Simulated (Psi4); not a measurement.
Psi4 was given this input:
```
memory 2 GB

molecule {
0 1
  O    -0.69178694   -1.23678958   -0.04601210
  S    -0.00000000    0.00000000   -0.00000000
  O    -0.72514024    1.21840142   -0.00209182
  O     1.41692719    0.01838817    0.04810392
}

set basis def2-svp

energy('scf')
print_variables()
```

Problem. What number of basis functions does HF/def2-SVP in Psi4 give?

Solution. 60

Problem. Estimate the total energy that HF/def2-SVP returns for this input.

Solution. -621.6730 Eh

Problem. Predict the nuclear repulsion energy from HF/def2-SVP.

Solution. 184.6892 Eh

Problem. Predict the dipole moment from HF/def2-SVP.

Solution. 0.00 D
